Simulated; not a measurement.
Computed with an electronic-structure code on PBE0-D4/def2-TZVP structures; ΔE is electronic, products minus reactants. CCSD(T)/CBS is the MP2 limit (def2-TZVPP, def2-QZVPP) plus CCSD(T) − MP2 in def2-TZVPP, frozen cores. This one scheme is used for every species. DFT in def2-TZVPP. One conformer a species, not always the lowest.

`C=N[SiH](N)O` + SiH₄ → `C=N[SiH](N)[SiH3]` + H₂O  (formal exchange of groups at the Si–O bond)

`C=N[SiH](N)O`:

```xyz
11

C     0.639    0.829    1.837
N    -0.372    0.548    1.143
Si   -0.352    0.200   -0.557
N    -0.965   -1.344   -0.956
O     1.215    0.311   -1.053
H     1.661    0.888    1.436
H     0.533    1.034    2.910
H    -1.240    1.187   -1.213
H    -1.959   -1.451   -1.085
H    -0.570   -2.171   -0.537
H     1.411   -0.032   -1.926
```

SiH₄:

Z-matrix (Å, degrees):
```
Si
H 1 1.485
H 1 1.485 2 109.5
H 1 1.485 2 109.5 3 -120.0
H 1 1.485 2 109.5 3 120.0
```

`C=N[SiH](N)[SiH3]`:

Z-matrix (Å, degrees):
```
Si
N 1 1.752
Si 1 2.341 2 105.7
N 1 1.712 2 113.7 3 119.5
H 1 1.496 2 109.4 3 -121.4
C 2 1.258 1 123.7 3 113.0
H 3 1.488 1 110.7 2 -47.7
H 3 1.490 1 110.2 2 72.3
H 3 1.488 1 110.6 2 -168.0
H 4 1.008 1 120.0 2 77.5
H 4 1.007 1 120.3 2 -67.3
H 6 1.097 2 120.6 1 -178.5
H 6 1.103 2 124.1 1 1.6
```

H₂O:

```xyz
3

O    -0.137    0.297   -0.212
H    -0.011   -0.612   -0.493
H     0.148    0.316    0.704
```

| level | ΔE (kcal/mol) |
| --- | --- |
| r2SCAN-D4 | 28.4 |
| PBE0-D4 | 25.0 |
| ωB97M-V | 30.2 |
| PBE | 24.1 |
| PBE0 | 25.9 |
| MP2/def2-TZVPP | 30.1 |
| SCS-MP2/def2-TZVPP | 31.2 |
| CCSD(T)/def2-TZVPP | 29.1 |

Task: What does CCSD(T)/CBS give? (Estimate.)

Result: The calculation gave: +28.3 kcal/mol. The listed levels differ from it by 0.1, -3.3, 1.9, -4.2, -2.4, 1.8, 2.9, 0.8 kcal/mol.

Largest T1 diagnostic among the species: 0.013.

From PBE to PBE0 (25 % exact exchange), in def2-TZVPP and without D4, ΔE moves by +1.7 kcal/mol. In def2-TZVPP, CCSD(T) changes the Hartree–Fock value by −6.2 kcal/mol (the triples alone add −0.8 kcal/mol) and MP2 changes it by −5.1 kcal/mol.

CCSD(T)/CBS has its own doubt, a few kJ/mol and more with outer-core shells, so smaller differences from it don't rank the levels.

Wall-clock times of runs on species here (3 to 13 atoms): B97M-V/def2-TZVPP single point (2 runs), 0.55 to 2 s each on 2 threads; r2SCAN-D4/def2-TZVPP single point (4 runs), 0.45 to 6 s each on 2 to 4 threads; PBE0-D4/def2-TZVP vibrational analysis (2 runs), 0.8 to 9 s each on 2 threads; CCSD(T)/def2-QZVPP single point (2 runs), 1.4 to 12 s each on 2 threads; PBE0-D4/def2-TZVP relaxation (4 runs), 0.8 to 46 s each on 2 to 4 threads; CCSD(T)/def2-TZVPP single point (4 runs), 0.3 s to 4.3 min each on 2 to 4 threads. They ran on Arm Neoverse V1 or Intel Xeon Platinum 8259CL (where recorded). Some hosts were shared, and the program was a development build.
